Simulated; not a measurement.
Reactions of C₂H₇FSSi (`CC(F)S[SiH3]`).

Isolated molecules relaxed with PBE0-D4/def2-TZVP; ΔE leaves out vibrations. CCSD(T)/CBS is the MP2 limit (def2-TZVPP, def2-QZVPP) plus CCSD(T) − MP2 in def2-TZVPP, frozen cores. This one scheme is used for every species. Functionals use def2-TZVPP. Elements past krypton have def2 core potentials. For Br, Ge, Sn outer-core shells are correlated without core-valence functions, which leaves a few kJ/mol of doubt a bond. Scalar relativity is left out up to krypton. One conformer a species, not always the lowest.

| reaction | CCSD(T)/CBS(def2) (kcal/mol) |
| --- | --- |
| `CC(F)S[SiH3]` + `[OH][Al]([F])[SH]` → `[F][Al]([SH])[O][SiH3]` + `CC(F)S` | -14.0 |
| `CC(F)S[SiH3]` + `CO[SiH](N)F` → `CN[SiH](F)OC` + `FCS[SiH3]` | 13.6 |
| `CC(F)S[SiH3]` + `OC(F)F` → `FC(F)O[SiH3]` + `CC(F)S` | ? |
| `CC(F)S[SiH3]` + `C[O][SnH]([OH])[Cl]` → `C[O][SnH]([Cl])[O][SiH3]` + `CC(F)S` | -13.5 |
| `CC(F)S[SiH3]` + `BO` → `BO[SiH3]` + `CC(F)S` | -7.1 |
| `CC(F)S[SiH3]` + `S[Si]Cl` → `CS[Si]Cl` + `FCS[SiH3]` | 7.3 |
| `CC(F)S[SiH3]` + HBr → `CC(F)Br` + `[SiH3]S` | 0.1 |
| `CC(F)S[SiH3]` + H₂S → `CC(F)S` + `[SiH3]S` | -0.8 |
| `CC(F)S[SiH3]` + `[OH][GeH2][F]` → `[F][GeH2][O][SiH3]` + `CC(F)S` | ? |
| `CC(F)S[SiH3]` + `N=C(O)[SiH3]` → `N=C([SiH3])O[SiH3]` + `CC(F)S` | ? |

(1) Fill in the missing values. (Best estimate.)

Largest T1 diagnostic: 0.014, for `N=C(O)[SiH3]`.

## Answers

(1) The calculation gave: `CC(F)S[SiH3]` + `OC(F)F` → `FC(F)O[SiH3]` + `CC(F)S`: -7.0 kcal/mol; `CC(F)S[SiH3]` + `[OH][GeH2][F]` → `[F][GeH2][O][SiH3]` + `CC(F)S`: -11.6 kcal/mol; `CC(F)S[SiH3]` + `N=C(O)[SiH3]` → `N=C([SiH3])O[SiH3]` + `CC(F)S`: -7.7 kcal/mol.

Wall times of runs on species here (2 to 14 atoms): PBE0-D4/def2-TZVPP single point (23 runs), 0.25 to 8 s each on 2 to 4 threads, plus one NVIDIA H100 GPU for 2 of the runs; PBE0-D4/def2-TZVP vibrational analysis (18 runs), 2.9 s to 4.3 min each on 2 to 4 threads. They ran on various AMD EPYC, Arm Neoverse and Intel Xeon processors (where recorded). Some hosts and some GPUs were shared, and the program was a development build.
